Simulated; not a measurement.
Reactions of `CO[SiH2]CN`.

Program: an electronic-structure code. Geometries: PBE0-D4/def2-TZVP. ΔE: electronic, gas phase. CBS: MP2 limit from def2 TZ/QZ plus the TZ coupled-cluster correction, frozen cores. This one scheme is used for every species. Functionals use def2-TZVPP. B3LYP here is the variant with VWN-RPA as its local correlation; programs differ in this. Triplets are unrestricted, without spin–orbit coupling. Each species was taken in one conformer, which may not be the lowest.

```
                                                         reaction  B3LYP-D4 (kJ/mol)  CCSD(T)/CBS(def2) (kJ/mol)
                   `CO[SiH2]CN` → `[CH2]` (triplet) + `CO[SiH2]N`                315                         319
`CO[SiH2]CN` + `CC[Si](F)(F)F` → `CO[SiH2]CC[Si](F)(F)F` + CH₃NH₂                 -3                          -2
                                    `CO[SiH2]CN` → `C[Si](C)(N)O`               -257                        -270
                            `CO[SiH2]CN` + H₂ → `CO[SiH2]C` + NH₃               -112                        -116
                                 `CO[SiH2]CN` → `COCN` + `[SiH2]`                351                         358
              `CO[SiH2]CN` + `CO[Si]O` → `CO[Si]OC` + `NC[SiH2]O`                  7                          10
  `CO[SiH2]CN` + `NB(F)[SiH2]Cl` → `NC[SiH2][SiH2]Cl` + `COB(N)F`                -38                         -39
                   `CO[SiH2]CN` → `[CH2]` (triplet) + `NC[SiH2]O`                377                         376
                        `CO[SiH2]CN` + PH₃ → `CO[SiH2]P` + CH₃NH₂                -27                         -28
                                    `CO[SiH2]CN` → `CC(O)N[SiH3]`                 22                          17
```

Largest T1 diagnostic: 0.014, for `CO[Si]O`.

Wall-clock times of runs on species here (2 to 18 atoms): PBE0-D4/def2-TZVPP single point (21 runs), 0.05 to 16 s each on 2 to 4 threads, plus one NVIDIA H100 GPU for 2 of the runs; PBE0-D4/def2-TZVP vibrational analysis (12 runs), 0.15 s to 2.5 min each on 2 to 4 threads. They ran on various AMD EPYC, Arm Neoverse and Intel Xeon processors (where recorded). Some hosts and some GPUs were shared, and the program was a development build.
